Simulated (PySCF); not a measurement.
**A survey of 19F NMR shifts**

How the numbers were obtained: NMR shieldings at PBE0/pcSseg-1/GIAO, structure optimised with GFN2-xTB, in PySCF 2.14.0 with density-fitted response routines (in vacuum, equivalent nuclei averaged, non-relativistic, single conformer).

Shieldings were converted by a linear fit to measured shifts: 19F (scatter 6.0 ppm rms, 7.0 ppm with the 5 outliers that the fit left out vs CFCl3, solution or neat liquid, with a term for F on sp3 carbon). Occasional misses reach two or three times the rms, and more in compound classes unlike the fitted ones.

Question: Give the 19F shifts of `C=PC(F)(F)F`, `FCC1=C/C=C\C=C/C(F)=C\1`, `C=Cc1pc(F)cs1`, `CC1=C[C@@H]2C(F)=C(F)[C@@H]3[C@H]1[C@@H]32`.

Answer: 
```
                                                                          compound                    environment  δ (ppm)
                                                                       C=PC(F)(F)F   fluorine of a CF3 group (×3)    -53.9
     [F:1][CH2:2][C:3]1=[CH:4]/[CH:5]=[CH:6]\[CH:7]=[CH:8]/[C:9]([F:10])=[CH:11]\1          F10: vinylic fluorine    -82.8
     [F:1][CH2:2][C:3]1=[CH:4]/[CH:5]=[CH:6]\[CH:7]=[CH:8]/[C:9]([F:10])=[CH:11]\1  F1: fluorine on an sp3 carbon   -220.7
                                                                     C=Cc1pc(F)cs1                  aryl fluorine   -114.9
[CH3:1][C:2]1=[CH:3][C@@H:4]2[C:5]([F:6])=[C:7]([F:8])[C@@H:9]3[C@H:10]1[C@H:11]23           F6: vinylic fluorine   -149.6
[CH3:1][C:2]1=[CH:3][C@@H:4]2[C:5]([F:6])=[C:7]([F:8])[C@@H:9]3[C@H:10]1[C@H:11]23           F8: vinylic fluorine   -156.0
```

Time and hardware: 4 timed runs behind this (PBE0/pcSseg-1 NMR shielding; inputs of 8 to 19 atoms) took 21 to 54 s of wall time each, on one thread of AMD EPYC 7R43 (where recorded). Some hosts were shared with other jobs.
